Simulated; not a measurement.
Reaction (ligand exchange at the Al–C bond): `BN([SiH3])[CH2][AlH2]` + H₂Se → `[AlH2][SeH]` + `BN(C)[SiH3]`

Computed with an electronic-structure code on PBE0-D4/def2-TZVP structures; ΔE is electronic, products minus reactants. CBS: MP2 limit from def2 TZ/QZ plus the TZ coupled-cluster correction, frozen cores. For Se outer-core shells are correlated without core-valence functions, which leaves a few kJ/mol of doubt a bond. Scalar relativity is left out up to krypton. One conformer a species, not always the lowest. Close contacts that the SMILES don't draw, and that count in the energies: H···Al 1.95 Å in `BN([SiH3])[CH2][AlH2]`.

| species | SCS-MP2/def2-TZVPP energy (Eh) |
| --- | --- |
| `BN([SiH3])[CH2][AlH2]` | -653.90226 |
| H₂Se | -2401.28007 |
| `[AlH2][SeH]` | -2643.90145 |
| `BN(C)[SiH3]` | -411.32737 |

(1) Work out ΔE.

Largest T1 diagnostic among the species: 0.013.

Answers

(1) ΔE = (-2643.90145) + (-411.32737) − (-653.90226) − (-2401.28007) = -0.04649 Eh = -122.1 kJ/mol. CCSD(T)/CBS gives -119.2 kJ/mol.

The D4 term adds +6.8 kJ/mol with B3LYP and +3.9 kJ/mol with PBE0; it sums over pairs of atoms, weighted by their polarisabilities, and B3LYP, whose exchange is more repulsive, gets the larger term. In def2-TZVPP, CCSD(T) changes the Hartree–Fock value by +26.2 kJ/mol (the triples alone add +3.3 kJ/mol) and MP2 changes it by +21.6 kJ/mol. From PBE to PBE0 (25 % exact exchange), in def2-TZVPP and without D4, ΔE moves by −4.7 kJ/mol.

B3LYP here is the variant with VWN-RPA as its local correlation; programs differ in this.

Wall-clock times of runs on species here (3 to 14 atoms): PBE0-D4/def2-TZVPP single point (4 runs), 0.56 to 5.5 s each; CCSD(T)/def2-TZVPP single point (4 runs), 1.4 s to 17 min each. They ran on 2 to 4 threads of AMD EPYC 7R13 or Arm Neoverse V1 (where recorded). Some hosts were shared, so the times are rough. The program was a development build.
